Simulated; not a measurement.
Species: Fr53+. Configuration: [Ar] 3d10 4s2 4p4.

Calculated with a radial shooting solver on a logarithmic mesh with Libxc functionals: Dirac Kohn-Sham, PBE, spin-unpolarised, spherical densities, point nucleus; open shells are shared between the two j in proportion to 2j + 1.

Energy parts (Ry):
part                        energy
total                  -44364.1269
kinetic                 53708.5572
electron-nucleus      -105559.0480
Hartree                  8119.9444
exchange-correlation     -633.5804

Orbitals (lengths in bohr, moments of r in powers of bohr; r(max) is where P^2 peaks):
orbital     occ.  eigenvalue (Ry)    r(max)  <1/r>       <r^4>
1s1/2          2        -7654.440  0.008939  111.6   2.618e-07
2s1/2          2        -1573.060   0.05270  27.93  0.00003629
2p1/2          2        -1522.423   0.03813  27.83  0.00002109
2p3/2          4        -1307.957   0.04642  21.40  0.00003655
3s1/2          2        -539.3711    0.1474  10.38    0.001215
3p1/2          2        -517.1372    0.1368  10.27    0.001033
3p3/2          4        -466.6318    0.1528  8.587    0.001511
3d3/2          4        -431.9632    0.1178  8.467   0.0009470
3d5/2          6        -421.2960    0.1221  8.109    0.001057
4s1/2          2        -259.0119    0.3114  4.997     0.01717
4p1/2    1.33333        -249.2427    0.3057  4.918     0.01664
4p3/2    2.66667        -232.2045    0.3307  4.335     0.02196

The highest occupied level is 4p3/2 at -3159.3 eV. For comparison, the ionisation energy in NIST's Atomic Spectra Database is 3190 eV (theoretical). In exact Kohn-Sham theory the highest level is minus the ionisation energy, but local and semilocal functionals leave it too shallow, through self-interaction and a potential that decays too fast; potentials with the right tail come closer.

Beside tabulated values, note that spin-unpolarised runs miss the spin-polarisation part of the exchange energy of open shells.

Cost: the run behind this needed 0.08 s of wall time on one thread (processor not recorded).
